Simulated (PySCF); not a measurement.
**Nuclear quadrupole coupling in `C=C/C(C)=C(\Cl)S[SiH3]`**

Compound: C₅H₉ClSSi.
Numbering: `[CH2:1]=[CH:2]/[C:3]([CH3:4])=[C:5](\[Cl:6])[S:7][SiH3:8]` (hydrogens: H9, H10 on C1; H11 on C2; H12, H13, H14 on C4; H15, H16, H17 on Si8)

Structure used (GFN2-xTB), in Å, numbered top down from 1:
```xyz
17
C5H9ClSSi angstrom
C     -2.874   -0.942    1.065
C     -1.549   -0.987    0.944
C     -0.737   -0.005    0.250
C     -1.432    1.160   -0.389
C      0.602   -0.124    0.175
Cl     1.440   -1.457    0.909
S      1.638    1.026   -0.659
Si     3.628    0.241   -0.303
H     -3.406   -1.713    1.594
H     -3.473   -0.152    0.648
H     -1.016   -1.815    1.390
H     -2.143    0.806   -1.132
H     -0.717    1.817   -0.874
H     -1.974    1.727    0.366
H      3.868    0.243    1.132
H      3.728   -1.065   -0.935
H      4.410    1.253   -0.997
```

Field gradients from the PBE0/pcSseg-1 density (PySCF, non-relativistic), principal values in atomic units, ordered |Vxx| ≤ |Vyy| ≤ |Vzz|:

```
atom      Vxx      Vyy     Vzz
 Cl6  -1.8658  -1.9483  3.8141
  S7  -0.1802  -2.0367  2.2169
```

Task: Find the asymmetry η = (Vxx − Vyy)/Vzz and the couplings χ = eQV/h (234.96 MHz × Q in barn × V in au), with Q(35Cl) = −0.0817 b, Q(33S) = −0.0678 b.

Result: 
| atom | environment | nucleus | η | χzz (MHz) | χxx (MHz) | χyy (MHz) |
| --- | --- | --- | --- | --- | --- | --- |
| Cl6 | vinyl chlorine | 35Cl | 0.02 | -73.22 | 35.82 | 37.40 |
| S7 | sulfur bonded to C and Si | 33S | 0.84 | -35.32 | 2.87 | 32.45 |

The gradient is axial or nearly so (η below 0.05) at Cl6. The tensor is traceless: Vxx + Vyy + Vzz = 0.

Task: What is Vzz at S7 in SI units (1 au = 9.71736 × 10²¹ V/m²)?

Result: 2.2169 au = 21.542 × 10²¹ V/m².

Task: And the gradient at the other heavy atoms, for which no coupling is worked out here?

Result: 
```json
{"atom": "C1", "environment": "terminal =CH2 carbon", "Vzz (au)": "0.304", "η": "0.35"}
{"atom": "C2", "environment": "alkene CH carbon", "Vzz (au)": "0.319", "η": "0.57"}
{"atom": "C3", "environment": "fully substituted alkene carbon", "Vzz (au)": "0.205", "η": "0.14"}
{"atom": "C4", "environment": "allylic carbon", "Vzz (au)": "0.099", "η": "0.39"}
{"atom": "C5", "environment": "vinylic C–Cl carbon", "Vzz (au)": "0.375", "η": "0.33"}
{"atom": "Si8", "environment": "SiH3 silicon", "Vzz (au)": "0.723", "η": "0.11"}
```

Were the hydrogens deuterons (Q(2H) = 0.00286 b), χzz would run from 112 kHz (H17, H16 and H15) to 228 kHz (H10 and H9).

Geometry: GFN2-xTB, one conformer, isolated molecule. GFN2-xTB bond lengths can be off by several hundredths of an ångström, more for odd bonds, and the gradients follow them. These gradients aren't converged with respect to the basis.

Time and hardware: the PBE0/pcSseg-1 NMR shielding run behind this (17 atoms in its input) took 67 s of wall time on one thread of Arm Neoverse N1, with a peak memory of 0.92 GiB. The host was shared, so the time is rough.
